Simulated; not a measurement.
Consider the substitution at a C–Sn bond: `N#[C][SnH2][F]` + `OC(O)O` → `N#COC(O)O` + `[F][SnH3]`.

Computed with an electronic-structure code on PBE0-D4/def2-TZVP structures; ΔE is electronic, products minus reactants. CCSD(T)/CBS is the MP2 limit (def2-TZVPP, def2-QZVPP) plus CCSD(T) − MP2 in def2-TZVPP, frozen cores. DFT in def2-TZVPP. B3LYP here is the variant with VWN-RPA as its local correlation; programs differ in this. Elements past krypton have def2 core potentials. For Sn outer-core shells are correlated without core-valence functions, which leaves a few kJ/mol of doubt a bond. Each species was taken in one conformer, which may not be the lowest.

Problem. Is it downhill or uphill in electronic energy at CCSD(T)/CBS, and by how much? (Best estimate.)

Solution. Computed: Uphill: ΔE = +27.3 kcal/mol.

Problem. What do these levels give: LDA (SPW92), BLYP-D4, PBE0-D4, B3LYP-D4, B2PLYP, BLYP, BHLYP, RPA@PBE/def2-TZVPP, CCSD/def2-SVP, HF/def2-TZVPP, MP2/def2-QZVPP, CCSD/CBS(def2)? (Estimate.)

Solution. Computed: LDA (SPW92) 14.4, BLYP-D4 19.6, PBE0-D4 20.4, B3LYP-D4 21.2, B2PLYP 23.7, BLYP 20.2, BHLYP 23.4, RPA@PBE/def2-TZVPP 25.9, CCSD/def2-SVP 23.2, HF/def2-TZVPP 25.6, MP2/def2-QZVPP 27.7, CCSD/CBS(def2) 28.1 kcal/mol.

Largest T1 diagnostic among the species: 0.014.

Leaving LDA and LC-ωPBE aside and taking each functional with its dispersion term where it has one, the values, not all of them listed here, spread over 5.5 kcal/mol, from PBE-D4 to ωB97M-V. LDA lies −4.1 kcal/mol from PBE without D4. From PBE to PBE0 (25 % exact exchange), in def2-TZVPP and without D4, ΔE moves by +2.1 kcal/mol. At CCSD(T), def2-SVP lies −5.3 kcal/mol from the extrapolated value and def2-TZVPP −1.2 kcal/mol.

Wall times of runs on species here (5 to 9 atoms): BLYP-D4/def2-TZVPP single point (4 runs), 0.85 to 1.9 s each; B3LYP-D4/def2-TZVPP single point (4 runs), 1.2 to 3.3 s each; wB97M-V/def2-TZVPP single point (4 runs), 3.7 to 8 s each; PBE0-D4/def2-TZVP vibrational analysis (4 runs), 22 to 86 s each. They ran on 2 to 4 threads of AMD EPYC 7R13 or Arm Neoverse V2 (where recorded). Some hosts were shared, so the times are rough. The program was a development build.
